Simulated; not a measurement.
A made-up structure of CH3OSi2 (charge +1), closed shell:

```xyz
7
angstrom
O -1.9247 -1.9990 -0.1447
Si -0.9153 -0.8075 0.0117
C 0.5372 -0.0639 -0.3067
Si 1.1690 1.4546 0.2228
H 2.0048 0.3243 0.4233
H 0.4723 2.4050 1.1077
H 2.5125 1.8328 -0.2472
```

It is relaxed with PBE-D4/def2-SVP and then PBE0-D4/def2-TZVP. Atoms count as bonded within 1.22 times the sum of their covalent radii (H–H: 0.88 Å). The end point is not checked to be a true minimum.

Problem. Does its bonding change? (A judgement: the text doesn't fix the answer.)

Solution. By the calculation: Yes. Formed: C3–H5; broken: Si4–H5.

Where it ends: The first stage lowers the energy by 4.15 eV in 13 steps. It ends as CH₃OSi₂ ([O][Si][CH][SiH2]), total charge +1:
O1  (-1.961, -1.457, 0.191)
Si2  (-0.600, -0.854, 0.068)
C3  (0.940, -0.075, -0.049)
Si4  (1.173, 1.607, 0.308)
H5  (1.769, -0.708, -0.366)
H6  (0.025, 2.426, 0.729)
H7  (2.510, 2.206, 0.186)
(Å)

Labels in which every atom is bracketed show which atoms are joined, not bond orders.

For scale, one of the runs: PBE0-D4/def2-TZVP relaxation, 154 basis functions, launched by `dft run in.yaml --threads 2 --pin off --events-out ev --progress --plain --max-ram 4352MiB`. Hardware: 2 CPU threads of an Arm Neoverse V1, shared host. Wall time about 24 s.
